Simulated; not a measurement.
Reactions of AlH5O2SSi, SMILES `[OH][Al]([SH])[O][SiH3]`.

Calculated with an electronic-structure code (gas phase, PBE0-D4/def2-TZVP geometries, no zero-point term in ΔE). CBS: MP2 limit from def2 TZ/QZ plus the TZ coupled-cluster correction, frozen cores. This one scheme is used for every species. def2 core potentials past Kr. For Br, Ga, Sn, Te outer-core shells are correlated without core-valence functions, which leaves a few kJ/mol of doubt a bond. Scalar relativity is left out up to krypton. Each species was taken in one conformer, which may not be the lowest.

(1) Order these by ΔE at CCSD(T)/CBS, lowest first. (An estimate is asked.)
A. `[OH][Al]([SH])[O][SiH3]` + `O[SiH](F)[SiH3]` → `F[SiH]([SiH3])O[SiH3]` + `[OH][Al]([OH])[SH]`
B. `[OH][Al]([SH])[O][SiH3]` + `[GaH3]` → `[SiH3][GaH2]` + `[OH][Al]([OH])[SH]`
C. `[OH][Al]([SH])[O][SiH3]` + `C=C(N)Br` → `C=C(Br)N[SiH3]` + `[OH][Al]([OH])[SH]`
D. `[OH][Al]([SH])[O][SiH3]` + `[CH3][AlH][TeH]` → `[CH3][AlH][Te][SiH3]` + `[OH][Al]([OH])[SH]`
E. `[OH][Al]([SH])[O][SiH3]` + `C[SiH](O)Cl` → `C[Si](O)([SiH3])Cl` + `[OH][Al]([OH])[SH]`
F. `[OH][Al]([SH])[O][SiH3]` + `C[S][Sn][O][SiH3]` → `[OH][Al]([O][SiH3])[O][SiH3]` + `C[S][Sn][SH]`

Largest T1 diagnostic: 0.016, for `C[S][Sn][O][SiH3]`.

Results:

(1) F (-15.5 kcal/mol), A (+1.9 kcal/mol), D (+10.9 kcal/mol), C (+14.3 kcal/mol), B (+21.7 kcal/mol), E (+27.8 kcal/mol).

Wall-clock times of runs on species here (4 to 13 atoms): PBE0-D4/def2-TZVP relaxation (15 runs), 2.3 s to 7.6 min each on 2 to 8 threads, plus one NVIDIA H100 GPU for 2 of the runs; PBE0-D4/def2-TZVP vibrational analysis (10 runs), 14 s to 5 min each on 2 to 8 threads. They ran on various AMD EPYC and Arm Neoverse processors (where recorded). Some hosts and some GPUs were shared, and the program was a development build.
